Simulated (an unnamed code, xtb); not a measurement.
## CH9BOSi3: which of two structures lies lower

Structure X: a singlet given by its coordinates. Structure Y: a singlet given by its coordinates. Both are isolated molecules in the gas phase, relaxed with r2SCAN-D4/def2-SVP.

X (Å):

```yaml
atoms:
  - { symbol: C, position_ang: [0.2497, -0.8206, -1.5693] }
  - { symbol: B, position_ang: [-1.2934, -2.3001, -0.2645] }
  - { symbol: O, position_ang: [-0.1516, -1.9741, -1.2976] }
  - { symbol: Si, position_ang: [-2.4438, -0.6031, -0.0844] }
  - { symbol: Si, position_ang: [-0.5865, 0.6807, -0.7192] }
  - { symbol: Si, position_ang: [0.7891, 1.0295, 1.1672] }
  - { symbol: H, position_ang: [-1.8494, -3.2960, -0.6783] }
  - { symbol: H, position_ang: [-0.7136, -2.4822, 0.7957] }
  - { symbol: H, position_ang: [-2.8611, -0.1869, 1.2916] }
  - { symbol: H, position_ang: [-3.6006, -0.3651, -1.0089] }
  - { symbol: H, position_ang: [-0.4502, 1.8425, -1.6536] }
  - { symbol: H, position_ang: [0.2661, 2.2250, 1.8948] }
  - { symbol: H, position_ang: [0.7316, -0.1675, 2.0544] }
  - { symbol: H, position_ang: [2.2058, 1.2866, 0.7646] }
  - { symbol: H, position_ang: [1.0905, -0.7900, -2.2919] }
```

Close contacts (Å): C1–O3 1.25, C1–Si5 1.92, B2–O3 1.57, B2–Si4 2.06, Si4–Si5 2.35, Si5–Si6 2.36, C1–H15 1.11, B2–H7 1.21, B2–H8 1.22, Si4–H9 1.50, Si4–H10 1.50, Si5–H11 1.50, Si6–H12 1.49, Si6–H13 1.49, Si6–H14 1.50.

Y (Å):

| atom | x (Å) | y (Å) | z (Å) |
| --- | --- | --- | --- |
| C | 2.7489 | -0.0283 | 2.6143 |
| B | 0.2607 | 0.3657 | 2.5710 |
| O | 1.7090 | 0.3191 | 3.2051 |
| Si | 0.3020 | -0.7960 | 0.8677 |
| Si | -0.5984 | 0.1069 | -1.0941 |
| Si | 2.6284 | -0.6027 | 0.7664 |
| H | -0.4895 | -0.0105 | 3.4480 |
| H | 0.1036 | 1.5428 | 2.2877 |
| H | -0.0501 | -2.2506 | 0.9887 |
| H | -2.0815 | 0.2656 | -0.9788 |
| H | 0.0042 | 1.4568 | -1.3256 |
| H | -0.3166 | -0.7469 | -2.2904 |
| H | 3.6470 | -1.6835 | 0.5916 |
| H | 3.1155 | 0.6148 | 0.0367 |
| H | 3.6672 | 0.0427 | 3.2336 |

Close contacts (Å): C1–O3 1.25, C1–Si6 1.94, B2–O3 1.58, B2–Si4 2.06, Si4–Si5 2.34, Si4–Si6 2.34, C1–H15 1.11, B2–H7 1.21, B2–H8 1.22, Si4–H9 1.50, Si5–H10 1.50, Si5–H11 1.50, Si5–H12 1.50, Si6–H13 1.50, Si6–H14 1.50.

Quicker runs give these differences E(Y) − E(X): GFN2-xTB +2.45 kcal/mol; HF/STO-3G +5.08 kcal/mol (at GFN2-xTB geometries); r2SCAN-D4/def2-SVP//GFN2-xTB +2.67 kcal/mol.

**Question.** Estimate E(Y) − E(X) at the level CCSD(T)/def2-SVP + ΔMP2/def2-TZVPP.

**Answer.** Too close to call at this level: CCSD(T)/def2-SVP + ΔMP2/def2-TZVPP gives E(Y) − E(X) = +0.10 kcal/mol.

How the difference moves with the method:

| level | geometry | E(Y) − E(X) (kcal/mol) | departure from the last row (kcal/mol) | job, with rough time for the two |
| --- | --- | --- | --- | --- |
| GFN2-xTB | GFN2-xTB | +2.45 | +2.34 | optimisation |
| HF/STO-3G | GFN2-xTB | +5.08 | +4.98 | single point, 3.7 s |
| r2SCAN-D4/def2-SVP//GFN2-xTB | GFN2-xTB | +2.67 | +2.56 | single point, 17 s |
| r2SCAN-D4/def2-SVP | r2SCAN-D4/def2-SVP | +1.19 | +1.08 | optimisation, 8.8 min |
| HF/def2-SVP | r2SCAN-D4/def2-SVP | −1.41 | −1.52 | part of the CCSD(T) run |
| MP2/def2-SVP | r2SCAN-D4/def2-SVP | +0.10 | −0.01 | part of the CCSD(T) run |
| CCSD(T)/def2-SVP | r2SCAN-D4/def2-SVP | 0.00 | −0.11 | single point |
| CCSD(T)/def2-SVP + ΔMP2/def2-TZVPP | r2SCAN-D4/def2-SVP | +0.10 |  | single point, 3.5 min |

The largest departure from CCSD(T)/def2-SVP + ΔMP2/def2-TZVPP is that of HF/STO-3G, 4.98 kcal/mol. A small imaginary or near-zero mode remains, so no thermal terms are given. The last row adds to CCSD(T) the change of the MP2 difference between the two basis sets, here +0.11 kcal/mol.

The correlated steps freeze 18 core orbitals. Programs: unnamed code, xtb 6.7.1; the last row on 2 threads of Intel(R) Xeon(R) Processor @ 2.50GHz (Skylake/Cascade Lake) on a shared host.
